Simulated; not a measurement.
`COCCOCCOC` + NH₃ → `COCN` + `COCCOC`  (substitution at a C–C bond)

Isolated molecules relaxed with PBE0-D4/def2-TZVP; ΔE leaves out vibrations. CBS: MP2 limit from def2 TZ/QZ plus the TZ coupled-cluster correction, frozen cores. This one scheme is used for every species. One conformer a species, not always the lowest.

`COCCOCCOC`:

Z-matrix (Å, degrees):
```
C
O 1 1.403
H 1 1.100 2 111.4
H 1 1.096 2 112.1 3 122.3
H 1 1.090 2 107.1 3 -118.7
C 2 1.401 1 114.1 3 -52.6
C 6 1.522 2 114.8 1 -61.2
H 6 1.103 2 111.0 1 60.9
H 6 1.092 2 105.6 1 176.8
O 7 1.401 6 114.6 2 -47.1
H 7 1.102 6 107.5 2 -171.0
H 7 1.093 6 110.7 2 72.1
C 10 1.405 7 114.6 6 -60.2
C 13 1.516 10 107.3 7 -170.5
H 13 1.100 10 110.9 7 -51.0
H 13 1.097 10 110.9 7 69.0
O 14 1.405 13 112.1 10 -178.2
H 14 1.099 13 109.2 10 -54.6
H 14 1.093 13 109.3 10 63.1
C 17 1.403 14 113.8 13 83.4
H 20 1.090 17 107.2 14 178.0
H 20 1.099 17 111.2 14 59.1
H 20 1.097 17 112.6 14 -62.8
```

NH₃:

```xyz
4

N    -0.096   -0.019    0.264
H    -0.245   -0.877   -0.254
H    -0.557    0.722   -0.249
H     0.898    0.174    0.238
```

`COCN`:

```xyz
11

C    -1.072    0.433   -0.869
O    -0.048    1.032   -0.126
C     0.476    0.198    0.891
N     1.249   -0.926    0.469
H    -1.887    0.080   -0.220
H    -1.469    1.188   -1.548
H    -0.714   -0.414   -1.470
H     1.106    0.858    1.489
H    -0.347   -0.169    1.519
H     2.010   -0.649   -0.137
H     0.697   -1.631    0.002
```

`COCCOC`:

Z-matrix (Å, degrees):
```
C
O 1 1.407
H 1 1.099 2 111.0
H 1 1.091 2 106.9 3 118.5
H 1 1.094 2 112.2 3 -121.4
C 2 1.402 1 114.7 3 54.8
C 6 1.510 2 114.5 1 83.2
H 6 1.094 2 106.3 1 -157.9
H 6 1.100 2 110.8 1 -40.9
O 7 1.405 6 110.5 2 -74.8
H 7 1.103 6 108.8 2 164.2
H 7 1.101 6 109.3 2 46.9
C 10 1.400 7 112.4 6 178.7
H 13 1.090 10 107.7 7 179.7
H 13 1.099 10 111.5 7 60.3
H 13 1.099 10 111.6 7 -60.8
```

```json
{"species": "`COCCOCCOC`", "MP2/def2-QZVPP energy (Eh)": "-461.96849"}
{"species": "NH₃", "MP2/def2-QZVPP energy (Eh)": "-56.47584"}
{"species": "`COCN`", "MP2/def2-QZVPP energy (Eh)": "-210.06349"}
{"species": "`COCCOC`", "MP2/def2-QZVPP energy (Eh)": "-308.37479"}
```

Work out ΔE.

ΔE = (-210.06349) + (-308.37479) − (-461.96849) − (-56.47584) = 0.00605 Eh = +3.8 kcal/mol. CCSD(T)/CBS gives +3.8 kcal/mol.

Largest T1 diagnostic among the species: 0.011.

In def2-TZVPP, CCSD(T) changes the Hartree–Fock value by +2.6 kcal/mol (the triples alone add +0.2 kcal/mol) and MP2 changes it by +2.8 kcal/mol. The D4 term adds +1.7 kcal/mol with B3LYP and +1.1 kcal/mol with PBE0; it sums over pairs of atoms, weighted by their polarisabilities, and B3LYP, whose exchange is more repulsive, gets the larger term. From PBE to PBE0 (25 % exact exchange), in def2-TZVPP and without D4, ΔE moves by +0.7 kcal/mol.

B3LYP here is the variant with VWN-RPA as its local correlation; programs differ in this.

Wall times of runs on species here (4 to 23 atoms): PBE0-D4/def2-TZVPP single point (4 runs), 0.46 to 5.5 s each on 2 to 5 threads, plus one NVIDIA H100 GPU for 2 of the runs; MP2/def2-QZVPP single point (2 runs), 7 to 8.5 s each on one NVIDIA H100 GPU, with 2 to 5 threads; CCSD(T)/def2-TZVPP single point (4 runs), 1.6 to 57 s each on 2 to 5 threads, plus one NVIDIA H100 GPU for 3 of the runs; PBE0-D4/def2-TZVP relaxation (4 runs), 2.4 to 36 s each on 2 to 5 threads, plus one NVIDIA H100 GPU for 2 of the runs; CCSD(T)/def2-QZVPP single point (2 runs), 10 to 47 s each on 2 threads, plus one NVIDIA H100 GPU for one of the runs; PBE0-D4/def2-TZVP vibrational analysis (2 runs), 7.5 s to 2.2 min each on 2 threads, plus one NVIDIA H100 GPU for one of the runs. The processor was AMD EPYC 7R13. The hosts and some GPUs were shared, so the times are rough. The program was a development build.
